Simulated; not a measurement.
Trial structure: C2H6Si3, drawn as [CH][SiH2][Si@@H]1C=[SiH]1.

```xyz
11

C     -2.4604    -0.4800     1.0613
Si     2.0816     0.5969    -0.5702
C      1.7232    -0.4491     0.8533
Si     0.4808    -0.5267    -0.5418
Si    -1.3909     0.5813    -0.0402
H     -2.7142    -1.4217     0.5326
H      2.9420     1.5763    -1.2502
H      2.0170    -0.7950     1.8380
H      0.4873    -1.8058    -1.2670
H     -2.1191     0.8973    -1.2777
H     -1.0473     1.8266     0.6619
```
Charge 0, spin multiplicity 1.

Q: What does the optimisation end at, by PBE0/def2-TZVP, restricted as run?

A: After 39 energy evaluations the energy has fallen by 4.45 eV and it rearranges, SMILES [SiH2]=C[Si@@H]1C=[SiH]1. Against the intended bonding: No longer counted as bonds: Si4–Si5 (2.23 → 3.12 Å). Newly counted as bonds: C1–Si4 (3.35 → 1.83 Å). The end point (C1): minimum.

Final geometry:
Distances (Å): C1–Si4 1.829, C1–Si5 1.706, C1–H6 1.088, Si2–C3 1.718, Si2–Si4 2.233, Si2–H7 1.497, C3–Si4 1.842, C3–H8 1.083, Si4–H9 1.490, Si5–H10 1.481, Si5–H11 1.477; angles (°): Si4–C1–Si5 123.7, Si4–C1–H6 118.1, Si5–C1–H6 118.1, C3–Si2–Si4 53.7, C3–Si2–H7 131.5, Si4–Si2–H7 172.7, Si2–C3–Si4 77.6, Si2–C3–H8 146.3, Si4–C3–H8 136.1, C1–Si4–Si2 127.3, C1–Si4–C3 121.8, C1–Si4–H9 108.0, Si2–Si4–C3 48.7, Si2–Si4–H9 118.9, C3–Si4–H9 121.4, C1–Si5–H10 123.2, C1–Si5–H11 122.9, H10–Si5–H11 113.9.

Another start of this set ends 1.83 eV lower at this level (bonds 3 C–H, 4 C–Si, 3 H–Si, 2 Si–Si; C1). Bonds are judged by distance (1.2 times the sum of covalent radii, 1.32 for bridging hydrogen, 1.5 where pieces are held stiffly; atoms across a flat four-ring of two O, N, S or halogen bridges, and doubly bridged s-block atoms, are not joined).
